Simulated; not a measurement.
Geometry (Å), basis def2-TZVPD:
```xyz
4

S     -0.79408    -0.02070     0.61353
S      0.79408     0.02070    -0.61353
H     -1.69423     0.00449    -0.39988
H      1.69423    -0.00449     0.39988
```

Output of a run of the program:

```
WARN dft: RAYON_NUM_THREADS=1 ignored (pool sized by the plan → 1); use --threads N
Functional definition: revPBE
integrals: 0.03 GiB planned
688 factors; their error is unknown
mean field: 0.33 GiB planned
mean field evaluation 1: about -21689.5123 eV, gradient 2.0e1 eV
mean field evaluation 2: about -21689.1774 eV, gradient 2.2e1 eV
mean field evaluation 4: about -21691.5644 eV, gradient 6.6e-1 eV
mean field evaluation 8: about -21691.5552 eV, gradient 2.5e-3 eV
mean field -21691.55515005 eV, -797.1499487001 hartree, gradient 5.6e-5 eV, S^2 0.753447; 0 other end points of the search recorded, 0 dependent functions left out
the calculation of the forces begins
reference -21691.55519139 eV, -797.1499502195 hartree; 17, 16 occupied and 93, 94 virtual orbitals, 688 factors
Total energy: -21691.55519139 eV, -797.1499502195 hartree
Atom 0 at    -0.794077    -0.020699     0.613533 Å, force     0.000931    -0.011581     0.406924 eV/Å
Atom 1 at     0.794077     0.020699    -0.613533 Å, force    -0.000931     0.011581    -0.406924 eV/Å
Atom 2 at    -1.694234     0.004489    -0.399883 Å, force    -0.176259     0.005907    -0.232661 eV/Å
Atom 3 at     1.694234    -0.004489     0.399883 Å, force     0.176259    -0.005907     0.232661 eV/Å
Dipole moment:     0.000000     0.000000    -0.000000 e Å
```

Problem. Write an input that produces this run.

Solution. One answer among several that fit: 
Input:
```yaml
crystal:
  periodic: [false, false, false]
  atoms:
    - {symbol: S, position_ang: [-0.79407653, -0.02069915, 0.61353267]}
    - {symbol: S, position_ang: [0.79407653, 0.02069915, -0.61353267]}
    - {symbol: H, position_ang: [-1.69423360, 0.00448942, -0.39988276]}
    - {symbol: H, position_ang: [1.69423360, -0.00448942, 0.39988276]}
basis:
  gaussian:
    orbitals: def2-TZVPD
hamiltonian:
  xc: {name: revPBE}
total_charge: 1
magnetization: {spin_polarized: true, initial_magnetization: 1}
output: {forces: true}
```
